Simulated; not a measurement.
The fermium ion Fm3+, 97 electrons, occupied as [Rn] 5f10.75 7s0.25 (fractional occupations, a model configuration). Calculated with a radial shooting solver on a logarithmic mesh with Libxc functionals: scalar-relativistic Kohn-Sham, SOGGA, spin-polarised, spherical densities, point nucleus; open shells are filled with parallel spins first (spin-orbit coupling, left out, can overturn this in heavy ions).

Normalised radial functions P(r) = r R(r), r in bohr:

```
   r/bohr * 6s up (the largest magnitude, 1.09, reaches the edge; | marks zero)
0.0009385                             | *
 0.001093                             | *
 0.001282                             |  *
 0.001493                             |  *
 0.001752                             |  *
 0.002039                             |  *
 0.002374                             |  *
 0.002786                             |   *
 0.003243                             |   *
 0.003806                             |   *
 0.004431                             |   *
 0.005199                             |   *
 0.006053                             |  *
 0.007103                             |  *
 0.008269                             |  *
 0.009627                             | *
   0.0113                             |*
  0.01315                             *
  0.01543                            *|
  0.01797                          *  |
  0.02108                         *   |
  0.02455                        *    |
  0.02881                        *    |
  0.03353                        *    |
  0.03904                        *    |
  0.04581                          *  |
  0.05333                            *|
  0.06259                             | *
  0.07286                             |    *
   0.0855                             |      *
  0.09954                             |       *
   0.1168                             |     *
    0.136                             |*
   0.1583                         *   |
   0.1858                    *        |
   0.2163                  *          |
   0.2538                    *        |
   0.2955                          *  |
   0.3467                             |     *
   0.4037                             |            *
   0.4737                             |              *
   0.5514                             |          *
    0.642                             | *
   0.7534                   *         |
    0.877         *                   |
    1.029   *                         |
    1.198  *                          |
    1.406      *                      |
    1.637            *                |
    1.921                  *          |
    2.236                       *     |
    2.603                          *  |
    3.055                            *|
    3.557                             *
    4.174                             *
    4.859                             *
    5.702                             *
    6.638                             *
     7.79                             *
    9.068                             *
```

6s up: eigenvalue -91.857 eV, 5 radial nodes at r = 0.0131, 0.0550, 0.142, 0.310, 0.661 bohr, <r> = 1.23 bohr, 90 % of the charge inside 1.75 bohr.

The calculation behind this took 0.41 s on one thread (processor not recorded).
